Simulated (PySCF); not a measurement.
Highest occupied level (eV) of eight compounds of closed-shell metals: PBE beside ωB97X, computed with PySCF for isolated molecules in the bases named; differences from unrounded values. The eight are the first of their class met in an unordered collection, after screening for sound electronic states; none was chosen by its value. Each molecule has one DFT geometry for both levels.

```tsv
molecule	basis	ωB97X	PBE	difference
Al(All)(H)(OMe) (C4H9AlO), SMILES C=C[CH2][AlH][O]C	def2-TZVP	-9.00	-5.69	3.32
Be(Br)(iPr) (C3H7BeBr), SMILES C[CH](C)[Be][Br]	def2-TZVP	-10.11	-6.37	3.74
Ga(Cl)3(OH2) (Cl3GaH2O), SMILES O.[Cl][Ga]([Cl])[Cl] (of its parts, which are bonded in the computed structure), neutral, multiplicity 1	def2-TZVP	-11.36	-7.46	3.90
Mg(Et)(SH) (C₂H₆MgS), SMILES C[CH2][Mg][SH]	def2-TZVP	-9.02	-5.58	3.44
Al(H)2(Cl)(MeCN) (C2H5AlClN), SMILES N#CC.[AlH2][Cl] (of its parts, which are bonded in the computed structure), neutral, multiplicity 1	def2-TZVP	-9.67	-5.99	3.68
BeH6O2Si2, SMILES [SiH3][O][Be][O][SiH3]	def2-TZVP	-11.10	-7.23	3.87
AlGeH5O3, SMILES [Al]([OH])([O][GeH3])[OH]	def2-TZVP	-11.09	-7.07	4.02
Ga(F)(Cl)2(SH2) (Cl₂FGaH₂S), SMILES S.[Cl][Ga]([F])[Cl] (of its parts, which are bonded in the computed structure), neutral, multiplicity 1	def2-TZVP	-11.46	-7.54	3.93
```

PBE lies below ωB97X in 0 and above it in 8 of the eight; the mean signed difference is 3.74 and the largest 4.02 eV.
